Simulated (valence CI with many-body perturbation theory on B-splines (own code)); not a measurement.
# E1 line list for Mc32+

Method: valence CI with perturbative core correlation (CI+MBPT): five valence electrons over a frozen Dirac-Fock core [Xe] 4f14 5d10, radial functions for each j: 7 s, 7 p, 7 d, 7 f, 4 g, 2 h, with the one-electron correlation potential Σ1 (screened to all orders), the two-electron term Σ2, the three-electron term Σ3, Breit, model QED; selected single and double excitations, second order for the rest (own B-spline code, finite nucleus).

No measured spectrum was set against this ion. As an estimate, large intervals hold to a few tenths of a per cent, small ones and those within an open d or f shell to about a per cent. Core correlation moves these levels by up to 19000 cm⁻¹, and in measured spectra 5 to 20 % of such shifts remained as error; rates that hang on mixing are uncertain with them. Among the levels kept, up to 370 cm⁻¹ of a level comes from second order outside the variational space, and about a tenth of that is noise between levels of different J, which matters for small intervals. The start configuration was taken from a lighter ion of the sequence.

Lines 101 to 143 of 143 in falling wavelength, among levels below 22.402 eV, chosen from the strongest by gf and those to the six lowest levels. Wavelengths and rates use the calculated energies. Electric multipoles are in the length gauge, E1 and E2 with the static RPA response of the core. Weak lines are less certain than strong ones. Lines between different terms over intervals too small for the method are left out, as are lines whose strength nearly cancels. Where a level lies close to another of its J and parity, the split of strength between their lines is uncertain. The highest levels of a list are the least certain.

Levels are named by their leading jj configuration (3d3/2^4 stands for four electrons in 3d with j = 3/2), which in mixed levels can hold well under half, so a name can repeat and another be missing. Letters in brackets count levels of one name in rising energy.

```csv
λ vac (Å),Upper,Lower,A (s⁻¹),S (a.u.)
1326,(5f5/2^3 5f7/2 6s) J=9/2 [b],(5f5/2^4 5f7/2) J=11/2 [a],2.71e+03,3.13e-05
1313,(5f5/2^4 6s) J=1/2,(5f5/2^4 5f7/2) J=3/2 [a],1.42e+01,3.18e-08
1300,(5f5/2^3 5f7/2 6s) J=11/2 [b],(5f5/2^4 5f7/2) J=13/2,7.96e+03,1.04e-04
1288,(5f5/2^3 5f7/2 6s) J=13/2,(5f5/2^4 5f7/2) J=15/2,2.13e+03,3.15e-05
1266,(5f5/2^3 5f7/2^2) J=7/2 [b],(5f5/2^4 6s) J=9/2,1.05e+03,8.40e-06
1246,(5f5/2^3 5f7/2 6s) J=11/2 [b],(5f5/2^4 5f7/2) J=11/2 [a],2.69e+04,3.08e-04
1243,(5f5/2^3 5f7/2^2) J=9/2 [b],(5f5/2^4 6s) J=9/2,1.04e+03,9.83e-06
1240,(5f5/2^3 5f7/2 6s) J=3/2,(5f5/2^4 5f7/2) J=1/2,1.09e+04,4.09e-05
1232,(5f5/2^3 5f7/2^2) J=7/2 [a],(5f5/2^4 6s) J=7/2,6.64e+01,4.91e-07
1227,(5f5/2^3 5f7/2 6s) J=9/2 [b],(5f5/2^4 5f7/2) J=9/2 [a],7.97e+03,7.27e-05
1222,(5f5/2^3 5f7/2 6s) J=1/2,(5f5/2^4 5f7/2) J=3/2 [a],7.14e+02,1.29e-06
1208,(5f5/2^3 5f7/2 6s) J=9/2 [a],(5f5/2^4 5f7/2) J=7/2 [a],3.26e+03,2.84e-05
1194,(5f5/2^3 5f7/2 6s) J=15/2,(5f5/2^4 5f7/2) J=15/2,9.50e+03,1.28e-04
1192,(5f5/2^3 5f7/2 6s) J=7/2 [b],(5f5/2^4 5f7/2) J=9/2 [a],1.60e+03,1.07e-05
1174,(5f5/2^3 5f7/2^2) J=9/2 [c],(5f5/2^4 6s) J=9/2,4.35e+03,3.48e-05
1158,(5f5/2^3 5f7/2 6s) J=11/2 [b],(5f5/2^4 5f7/2) J=9/2 [a],1.48e+03,1.36e-05
1143,(5f5/2^3 5f7/2 6s) J=7/2 [a],(5f5/2^4 5f7/2) J=5/2 [a],3.24e+02,1.91e-06
1135,(5f5/2^3 5f7/2 6s) J=3/2,(5f5/2^4 5f7/2) J=3/2 [a],2.53e+02,7.32e-07
1125,(5f5/2^3 5f7/2^2) J=11/2 [b],(5f5/2^4 6s) J=9/2,1.11e+03,9.33e-06
1115,(5f5/2^4 5f7/2) J=7/2 [c],(5f5/2^4 6s) J=7/2,1.03e+01,5.64e-08
1099,(5f5/2^3 5f7/2 6s) J=17/2,(5f5/2^4 5f7/2) J=15/2,1.13e+03,1.33e-05
1097,(5f5/2^3 5f7/2 6s) J=5/2 [a],(5f5/2^4 5f7/2) J=3/2 [a],3.23e+03,1.26e-05
1093,(5f5/2^3 5f7/2 6s) J=3/2,(5f5/2^4 5f7/2) J=5/2 [a],5.77e+03,1.49e-05
1090,(5f5/2^3 5f7/2^2) J=5/2 [b],(5f5/2^4 6s) J=7/2,5.55e+00,2.13e-08
1077,(5f5/2^3 5f7/2 6s) J=7/2 [a],(5f5/2^4 5f7/2) J=7/2 [a],4.59e+03,2.26e-05
1071,(5f5/2^3 5f7/2^2) J=7/2 [b],(5f5/2^4 6s) J=7/2,1.56e+03,7.54e-06
1057,(5f5/2^3 5f7/2 6s) J=5/2 [a],(5f5/2^4 5f7/2) J=5/2 [a],1.06e+03,3.72e-06
1054,(5f5/2^3 5f7/2^2) J=9/2 [b],(5f5/2^4 6s) J=7/2,6.07e+03,3.51e-05
1004,(5f5/2^3 5f7/2^2) J=9/2 [c],(5f5/2^4 6s) J=7/2,2.25e+02,1.12e-06
1001,(5f5/2^4 6s) J=3/2,(5f5/2^5) J=5/2,9.78e+04,1.94e-04
1000,(5f5/2^3 5f7/2 6s) J=5/2 [a],(5f5/2^4 5f7/2) J=7/2 [a],3.33e+04,9.85e-05
997.3,(5f5/2^3 5f7/2 6s) J=5/2 [b],(5f5/2^4 5f7/2) J=3/2 [a],1.40e+03,4.12e-06
986.8,(5f5/2^3 5f7/2 6s) J=7/2 [b],(5f5/2^4 5f7/2) J=5/2 [a],3.72e+02,1.41e-06
964.2,(5f5/2^3 5f7/2 6s) J=5/2 [b],(5f5/2^4 5f7/2) J=5/2 [a],1.30e+04,3.45e-05
958.6,(5f5/2^3 5f7/2 6s) J=9/2 [b],(5f5/2^4 5f7/2) J=7/2 [a],5.52e+03,2.40e-05
950.4,(5f5/2^4 6s) J=5/2,(5f5/2^5) J=5/2,6.53e+04,1.66e-04
937.1,(5f5/2^3 5f7/2 6s) J=7/2 [b],(5f5/2^4 5f7/2) J=7/2 [a],3.56e+04,1.16e-04
916.7,(5f5/2^3 5f7/2 6s) J=5/2 [b],(5f5/2^4 5f7/2) J=7/2 [a],2.40e+03,5.49e-06
634.9,(5f5/2^3 5f7/2 6s) J=7/2 [a],(5f5/2^5) J=5/2,8.95e+03,9.04e-06
618.9,(5f5/2^3 5f7/2 6s) J=3/2,(5f5/2^5) J=5/2,1.20e+05,5.64e-05
607.3,(5f5/2^3 5f7/2 6s) J=5/2 [a],(5f5/2^5) J=5/2,5.42e+03,3.60e-06
583.5,(5f5/2^3 5f7/2 6s) J=7/2 [b],(5f5/2^5) J=5/2,1.65e+04,1.30e-05
575.5,(5f5/2^3 5f7/2 6s) J=5/2 [b],(5f5/2^5) J=5/2,3.44e+03,1.94e-06
```

Cost: a run of the calculation behind this took 28 min (wall time) on one thread of Arm Neoverse V1. The host was shared, so the time is rough.
